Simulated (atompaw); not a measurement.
# B: PAW (atompaw) pseudisation with LDA (PW92), scalar-relativistic reference atom.

atompaw 4.2.0.5 was run on this input:

```
B 5
LDA-PW scalarrelativistic loggrid 1500 logderivrange -3 5 201
2 2 0 0 0 0
2 0 1.5
2 1 1.5
0 0 0
c
v
v
1
3.00 2.60 2.05 2.80
y
0.15
n
y
4.9
n
custom rrkj gramschmidtortho besselshape
2 0 ultrasoft
1.70
3.00
3.00
3.00
PWSCFOUT
UPFDX 0.0125d0 UPFXMIN -7.d0 UPFZMESH 5.d0
END
```

Command:

```bash
atompaw < B.input > B.log
```

Output (summary file):

```
Completed calculations for B (AE)

 Exchange-correlation type: LDA, Perdew-Wang correlation

 Radial integration grid is logarithmic
 r0 =   1.4561695E-03 h =   7.2808477E-03   n =      1500 rmax =   8.0000000E+01

 Scalar relativistic calculation

 AEatom converged in  25 iterations
   nz     =   5.00
   delta  =       4.202466635969E-17

 All Electron Orbital energies:
  n  l      occupancy      energy
  1  0      2.0000000E+00 -1.3170880E+01
  2  0      1.5000000E+00 -7.0747887E-01
  2  1      1.5000000E+00 -2.8962506E-01

 Total energy
   Total                    :      -48.49261255996345

 ---
 Completed calculations for B (SC)

 Exchange-correlation type: LDA, Perdew-Wang correlation

 Radial integration grid is logarithmic
 r0 =   1.4561695E-03 h =   7.2808477E-03   n =      1500 rmax =   8.0000000E+01

 Scalar relativistic calculation

 SCatom converged in   1 iterations
   nz     =   5.00
   delta  =       2.818570995306E-19

 Valence Electron Orbital energies:
  n  l      occupancy      energy
   2  0      1.5000000E+00 -7.0747887E-01
   2  1      1.5000000E+00 -2.8962506E-01

 Total energy
   Total                    :      -48.49261256003595
   Valence                  :      -10.21530247349898

 PAW parameters:
       lmax =            1
         rc =    3.0197718083114879
        irc =         1050
   rc_shape =    2.6103615144357608
    rc_vloc =    2.0525219008609361
    rc_core =    2.8076178166474226
   Vloc: Non norm-conserving form with l= 2;e=   0.0000E+00
   Projector type: RRKJ pseudization + Gram-Schmidt ortho.
   Bessel compensation charge shape zeroed at   2.6104E+00

 Number of basis functions     4
 No.   n  nodes  l      Energy         Cp coeff         Occ
  1    2    1    0   -0.7074789E+00  0.1000000E+01  0.1500000E+01
  2  999    2    0    0.1500000E+00 -0.1754574E+00  0.0000000E+00
  3    2    0    1   -0.2896251E+00  0.1000000E+01  0.1500000E+01
  4  999    1    1    0.4900000E+01 -0.6805790E+00  0.0000000E+00

 Eigenvalues of overlap operator (in the basis of projectors):
    1        1.48241968E-01
    2        4.33838774E-01
    3        2.71192290E+00
    4        3.60347310E+02

 Orbital leakage outside PAW augmentation regions
   orb  is_core?  %out_of_sphere
   1 0    T           0.00
   2 0    F          11.65
   2 1    F          22.47

 Summary of PAW energies
   Total valence energy     :    -10.21515068441578
   Smooth energy            :      0.84775329615546
   One center               :    -11.06290398057124
   Smooth kinetic           :      1.93562142597204
   Vloc energy              :     -0.59157711785559
   Smooth exch-corr         :     -1.35449242950676
   One-center xc            :     -5.65018118117069
```

The run took about 0.78 s on one core of a shared server CPU.
